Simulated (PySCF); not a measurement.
## Identify the compound

An unknown has the formula C6H12SSi2. Its calculated NMR data are:

¹H NMR (600 MHz, computed): δ 4.87 (m, 1H), 4.60 (s, 3H), 2.43 (m, 1H), 2.41 (m, 1H), 2.40 (d, 1H), 2.05 (m, 1H), 1.88 (m, 1H), 1.84 (m, 1H), 1.82 (m, 1H), 1.72 (m, 1H).

¹³C{¹H} NMR (computed): δ 103.4, 85.1, 25.2, 25.0, 24.9, 23.2.

Rapidly exchanging positions averaged, a single conformation, no relativistic terms, isolated molecule. NMR shieldings at B3LYP/pcSseg-1/GIAO; PBE0-D3(BJ)/def2-SVP geometry; PySCF 2.14.0 with density-fitted response routines.

δ = σ(ref) − σ, references computed at the same level: TMS for ¹H, ¹³C.

Which candidate is it?
A. C=C(C)CC#C[SiH2]S[SiH3]
B. C=C(C)[Si@@H](C#C[SiH3])SC
C. C#C[Si@@H](S[SiH3])C1CCC1

Results:

C. 

1. Rings plus π bonds: 3.
2. 6 carbon signals for 6 carbons: no two carbons are equivalent.
3. Carbon types of the structure: 1 × C, 2 × CH, 3 × CH2, leaving 4 H on heteroatoms.
4. δC 103.4: terminal alkyne carbon; sp carbons lie upfield of alkene carbons because the cylindrical π system leaves one tensor component strongly shielded.
5. δC 85.1: alkyne carbon; the triple bond shields along its axis, which puts it between sp3 and sp2 carbons.
6. δC 25.2, 25.0, 23.2: sp3 CH2 in a ring; saturated and bonded to C and H only.
7. δC 24.9: sp3 CH bonded to Si.
8. δH 2.40: hydrogen on a terminal alkyne carbon; it lies on the axis of the triple bond, in its shielding cone.

The others: C=C(C)CC#C[SiH2]S[SiH3] would give 6 signals for carbon-bound and other non-exchanging H, not 10; C=C(C)[Si@@H](C#C[SiH3])SC would give 6 signals for carbon-bound and other non-exchanging H, not 10.

Shifts are as computed. Against solution values, carbons near 30 ppm lie about +2 ppm off and those near 130 ppm about +6 ppm. Of 1313 compounds with measured shifts, 239 miss one by over three times the rms of a fit or turn the order of signals round; such compounds aren't used in these exercises. Multiplicities follow the n + 1 count of equivalent neighbours, as no J values were calculated; m marks all less simple cases, F and P coupling included.

Cost: 3 timed runs behind this (B3LYP/pcSseg-1 NMR shielding; inputs of 21 atoms) took 47 to 88 s of wall time each, on one thread of Arm Neoverse N1 or Arm Neoverse V2. The hosts were shared with other jobs.
